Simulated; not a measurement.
Gas-phase electronic energies from the program, PBE0-D4/def2-TZVP geometries. CBS: MP2 limit from def2 TZ/QZ plus the TZ coupled-cluster correction, frozen cores. DFT in def2-TZVPP. B3LYP here is the variant with VWN-RPA as its local correlation; programs differ in this. def2 core potentials past Kr. For Sn outer-core shells are correlated without core-valence functions, which leaves a few kJ/mol of doubt a bond. One conformer a species, not always the lowest.

Reaction (redistribution): `[SnH3][CH2][SnH3]` + `O=C=NBCl` → `O=C=[N][SnH3]` + `ClB[CH2][SnH3]`

Is it downhill or uphill in electronic energy at CCSD(T)/CBS, and by how much? (Best estimate.)

The program gave: Uphill: ΔE = +2.5 kcal/mol.

What do these levels give: PBE-D4, ωB97X-V, PBE0, B3LYP, SCS-MP2/def2-TZVPP, HF/def2-QZVPP? (An estimate is asked.)

The calculation gave: PBE-D4 4.1, ωB97X-V 2.1, PBE0 3.3, B3LYP 3.4, SCS-MP2/def2-TZVPP 2.4, HF/def2-QZVPP 0.4 kcal/mol.

Largest T1 diagnostic among the species: 0.016.

From PBE to PBE0 (25 % exact exchange), in def2-TZVPP and without D4, ΔE moves by −0.8 kcal/mol. In def2-TZVPP, CCSD(T) changes the Hartree–Fock value by +2.3 kcal/mol (the triples alone add +0.4 kcal/mol) and MP2 changes it by +2.6 kcal/mol.

Wall-clock times of runs on species here (6 to 11 atoms): PBE-D4/def2-TZVPP single point (4 runs), 1.2 to 8 s each; CCSD(T)/def2-TZVPP single point (4 runs), 18 s to 6.6 min each. They ran on 2 to 4 threads of various Arm Neoverse and Intel Xeon processors (where recorded). Some hosts were shared, so the times are rough. The program was a development build.
